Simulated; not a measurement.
`NC(F)([SiH3])[SiH3]` + `C=C(O)F` → `C=C(F)O[SiH3]` + `NC(F)[SiH3]`  (ligand exchange at the Si–C bond)

Gas-phase electronic energies from the program, PBE0-D4/def2-TZVP geometries. CCSD(T)/CBS adds triple-zeta CCSD(T) − MP2 to the extrapolated MP2 energy (def2 sets, frozen cores). One conformer a species, not always the lowest.

```json
{"species": "`NC(F)([SiH3])[SiH3]`", "MP2/def2-TZVPP energy (Eh)": "-775.24947"}
{"species": "`C=C(O)F`", "MP2/def2-TZVPP energy (Eh)": "-252.67032"}
{"species": "`C=C(F)O[SiH3]`", "MP2/def2-TZVPP energy (Eh)": "-542.93432"}
{"species": "`NC(F)[SiH3]`", "MP2/def2-TZVPP energy (Eh)": "-485.02656"}
```

Task: Work out ΔE.

Result: ΔE = (-542.93432) + (-485.02656) − (-775.24947) − (-252.67032) = -0.04109 Eh = -107.9 kJ/mol. CCSD(T)/CBS gives -104.0 kJ/mol.

Largest T1 diagnostic among the species: 0.013.

From PBE to PBE0 (25 % exact exchange), in def2-TZVPP and without D4, ΔE moves by −7.2 kJ/mol. In def2-TZVPP, CCSD(T) changes the Hartree–Fock value by +27.3 kJ/mol (the triples alone add +4.4 kJ/mol) and MP2 changes it by +25.0 kJ/mol. The D4 term adds +6.7 kJ/mol with B3LYP and +3.6 kJ/mol with PBE0; it sums over pairs of atoms, weighted by their polarisabilities, and B3LYP, whose exchange is more repulsive, gets the larger term.

B3LYP here is the variant with VWN-RPA as its local correlation; programs differ in this.

Wall-clock times of runs on species here (7 to 13 atoms): PBE0-D4/def2-TZVPP single point (4 runs), 1.8 to 4.2 s each; CCSD(T)/def2-TZVPP single point (4 runs), 36 s to 2.1 min each. They ran on 2 to 4 threads of various Arm Neoverse and Intel Xeon processors. The hosts were shared, and the program was a development build.
